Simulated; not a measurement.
Program: an electronic-structure code.

Input:

```yaml
crystal:
  periodic: [false, false, false]
  atoms:
    - { symbol: Si, position_ang: [-0.069787, -0.224038, 0.248435] }
    - { symbol: O, position_ang: [0.118594, -0.308465, 1.920287] }
    - { symbol: Si, position_ang: [-1.23201, -0.128367, 2.92701] }
    - { symbol: H, position_ang: [-2.18036, -1.215869, 2.783609] }
    - { symbol: H, position_ang: [-0.737107, -0.11507, 4.283461] }
    - { symbol: H, position_ang: [-1.940142, 1.109008, 2.662358] }
    - { symbol: H, position_ang: [1.155589, 0.316814, -0.291133] }
    - { symbol: H, position_ang: [-1.220534, 0.586729, -0.123567] }
    - { symbol: O, position_ang: [-0.186353, -1.773369, -0.470821] }
    - { symbol: C, position_ang: [-1.468981, -2.397836, -0.225893] }
    - { symbol: H, position_ang: [-1.615055, -2.711073, 0.829557] }
    - { symbol: H, position_ang: [-2.337248, -1.762454, -0.503652] }
    - { symbol: H, position_ang: [-1.521106, -3.312909, -0.84455] }
basis:
  gaussian: { orbitals: STO-3G }
hamiltonian:
  xc: pbe0
md:
  timestep: 0.5
  n_steps: 25
  ensemble: nvt_nose_hoover
  temperature: 400.0
  initial_velocities: maxwell_boltzmann
  seed: 313446
  nose_hoover: { tau: 1.0, chain_length: 1 }
  masses: [{ species: Si, mass: 0.0 }]
```

Launched with:

```bash
$ dft run input.yaml --threads 1 --pin off --max-ram 2048MiB --backend cpu --events-out ev --progress --plain --runs-dir out
```

Q: What does the program answer?

A: The program refused the input.

```
Error: invalid value for `md.masses[].mass`: must be finite and > 0; got 0 u
```

The PBE0/STO-3G dynamics run behind this (13 atoms in its input) lasted 0.03 s of wall time on one thread of Arm Neoverse V2. The host was shared with other jobs. The program was a development build.
